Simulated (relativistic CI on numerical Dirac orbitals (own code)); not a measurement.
# Db³⁰⁺: q coefficients and field-shift factors

Method of calculation: Dirac-Coulomb-Breit CI, KLI orbitals optimised for each configuration, derivatives by finite differences, unscaled Slater integrals, QED left out (own radial code, finite nucleus).

CI space (outside the closed core [Kr] 4d10 4f14): 5s2 5p6 5d7, 5s2 5p6 5d6 5f, 5s2 5p5 5d8, 5s2 5p4 5d9, 5s2 5p6 5d6 6s, 5s 5p6 5d8, 5s2 5p6 5d5 6s2, 5p6 5d9. Levels of other configurations are missing.

With x = (α/α₀)² − 1 an excitation energy changes as ω = ω₀ + qx; K = 2q/ω₀ is the relative enhancement. Terms are leading LS components, so labels can repeat. The field-shift factor is F = δν/δ⟨r²⟩ for the transition from the lowest level.

Lowest level 5s2 5p6 5d7 4F_9/2.

```csv
Level,ω₀ (cm⁻¹),q (cm⁻¹),F (GHz/fm²)
5s2 5p6 5d7 2P_3/2,26337,521.9,-0.819
5s2 5p6 5d7 2D_5/2,43873,4033,2.44
5s2 5p6 5d7 4F_7/2,190955,203600,49.4
5s2 5p6 5d7 4F_9/2,209617,200900,49.5
5s2 5p6 5d7 4P_3/2,212145,203600,51.9
5s2 5p6 5d7 4P_5/2,218163,205700,52.6
5s2 5p6 5d7 4P_1/2,220637,203600,47.7
5s2 5p6 5d7 2H_11/2,232013,201300,51.5
5s2 5p6 5d7 2F_7/2,244828,204700,53.2
5s2 5p6 5d7 2F_5/2,252673,199700,54.2
5s2 5p6 5d7 2D_3/2,293969,203800,55.8
5s2 5p6 5d7 4F_5/2,399924,405100,98.6
5s2 5p6 5d7 4P_3/2,408396,407000,98.2
5s2 5p6 5d7 2P_1/2,422151,407900,96.6
5s2 5p6 5d7 2H_9/2,425471,405000,101
5s2 5p6 5d7 2G_7/2,430290,402600,100
5s2 5p6 5d7 2D_5/2,486236,406300,102
5s2 5p6 5d7 2D_3/2,624939,610300,146
5s2 5p5 5d8 4G°_11/2,1339223,266800,178
5s2 5p5 5d8 4F°_9/2,1345891,192100,170
5s2 5p5 5d8 2D°_5/2,1349377,248000,176
5s2 5p5 5d8 2P°_1/2,1359650,208200,172
5s2 5p5 5d8 4D°_7/2,1364657,157700,167
```

At this charge energies of transitions that change n are usually good to better than 1 %, and those within a shell (Δn = 0) to a few per cent. Terms inside the open d or f shell come out 10 to 20 % too wide with unscaled integrals.

Which transition from the lowest level has the largest |K|?

5s2 5p6 5d7 4F_7/2 at 190955 cm⁻¹, K = 2.13.
